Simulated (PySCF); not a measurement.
Species: In(NHMe2)Cl3, C2H7Cl3InN.
Bonds: In1–N2, In1–Cl12, In1–Cl13, In1–Cl14, N2–C3, N2–C4. Hydrogens: H5 on N2; H6, H7, H8 on C3; H9, H10, H11 on C4.

The closed-shell ground state was solved at several levels (PySCF, density fitting, gas phase). Isolated species at its PBE0-D3(BJ)/def2-SVP geometry, gas phase. Atoms past krypton carry effective core potentials; spin–orbit coupling is left out.

| level | basis functions | total energy (Eh) | HOMO (eV) | LUMO (eV) | gap (eV) | dipole (D) |
| --- | --- | --- | --- | --- | --- | --- |
| PBE0/pcSseg-1 (def2-TZVP on In) | 208 | -1705.4205 | -8.72 | -1.78 | 6.94 | 6.29 |
| wB97X-D/pcSseg-1 (def2-TZVP on In) | 208 | -1706.0511 | -10.65 | -0.13 | 10.52 | 6.37 |

Estimate the row for wB97X-D/def2-SVPD, a basis of 229 functions; the other rows only guide the guess.

Total energy -1705.6058 Eh, HOMO -10.62 eV, LUMO -0.28 eV, gap 10.34 eV, dipole 6.23 D.

Over all these levels, which gives the widest orbital gap and which the narrowest?

wB97X-D/pcSseg-1 (def2-TZVP on In) (range-separated hybrid) has the widest, 10.52 eV, and PBE0/pcSseg-1 (def2-TZVP on In) (global hybrid, 25 % exact exchange) the narrowest, 6.94 eV. The two share the basis. From the narrowest to the widest the HOMO moves by -1.93 eV and the LUMO by +1.65 eV.

How far do the dipole and the HOMO energy spread over the levels?

The dipole runs from 6.23 to 6.37 D (mean 6.30 D) and the HOMO from -10.65 to -8.72 eV.

The pairwise dispersion term of wB97X-D wasn't added to the energies; at a given geometry it leaves orbitals and properties as they are.

Wall-clock times with 14 atoms in the input: PBE0/pcSseg-1 In:def2-TZVP NMR shielding, 44 s; wB97X-D/pcSseg-1 In:def2-TZVP NMR shielding, 47 s; TDDFT wB97X-D/def2-SVPD, 7.1 min. They ran on one thread of Arm Neoverse V1. The times give a sense of scale, and aren't a controlled comparison. The hosts were shared with other jobs.
